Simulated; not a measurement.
Minus the highest occupied eigenvalue as an estimate of the ionisation energy, Bi60+ to Bi79+. The LB94 potential has the -1/r tail that LDA and GGA lack but no energy functional. Method: scalar-relativistic Kohn-Sham, LB94 model potential, spin-polarised, spherical densities, finite nucleus; open shells are filled with parallel spins first (spin-orbit coupling, left out, can overturn this in heavy ions); Fermi nuclear charge, rms radius 5.5211 fm; computed with a radial shooting solver on a logarithmic mesh with Libxc functionals.

| species | configuration | HOMO | -e(HOMO) (eV) | <r> (bohr) | IE, NIST (eV) | kind |
|---|---|---|---|---|---|---|
| Bi60+ | [Ar] 3d5 | 3d up | 6412.8 | 0.147 | 6358 | theory |
| Bi61+ | [Ar] 3d4 | 3d up | 6569.4 | 0.146 | 6648 | theory |
| Bi62+ | [Ar] 3d3 | 3d up | 6727.1 | 0.145 | 6804 | theory |
| Bi63+ | [Ar] 3d2 | 3d up | 6885.9 | 0.144 | 6977 | theory |
| Bi64+ | [Ar] 3d1 | 3d up | 7045.6 | 0.143 | 7137 | theory |
| Bi65+ | [Ar] | 3p | 7750.8 | 0.161 | 7580 | theory |
| Bi66+ | [Ne] 3s2 3p5 | 3p down | 7894.2 | 0.160 | 7720 | theory |
| Bi67+ | [Ne] 3s2 3p4 | 3p down | 8038.2 | 0.159 | 7870 | theory |
| Bi68+ | [Ne] 3s2 3p3 | 3p up | 8204.6 | 0.159 | 8010 | theory |
| Bi69+ | [Ne] 3s2 3p2 | 3p up | 8351.0 | 0.158 | 8780 | theory |
| Bi70+ | [Ne] 3s2 3p1 | 3p up | 8497.7 | 0.157 | 8950 | theory |
| Bi71+ | [Ne] 3s2 | 3s | 9316.2 | 0.158 | 9270 | theory |
| Bi72+ | [Ne] 3s1 | 3s up | 9470.3 | 0.157 | 9430 | theory |
| Bi73+ | [Ne] | 2p | 20746 | 0.0594 | 20130 | theory |
| Bi74+ | [He] 2s2 2p5 | 2p down | 21132 | 0.0591 | 20500 | theory |
| Bi75+ | [He] 2s2 2p4 | 2p down | 21515 | 0.0588 | 20920 | theory |
| Bi76+ | [He] 2s2 2p3 | 2p up | 21991 | 0.0584 | 21300 | theory |
| Bi77+ | [He] 2s2 2p2 | 2p up | 22387 | 0.0581 | 24150 | theory |
| Bi78+ | [He] 2s2 2p1 | 2p up | 22780 | 0.0578 | 24640 | theory |
| Bi79+ | [He] 2s2 | 2s | 25323 | 0.0640 | 25260 | theory |

Reference values: NIST Atomic Spectra Database (exp. = measured, semi-emp. = semi-empirical, theory = theoretical value adopted there). Open shells are spherical and high-spin; term and fine-structure splittings are not resolved. Spin-orbit splitting is averaged out at the scalar-relativistic level.

Time and hardware: 20 timed runs behind this needed 0.04 to 0.11 s of wall time each (median 0.08 s), on one thread (processor not recorded).
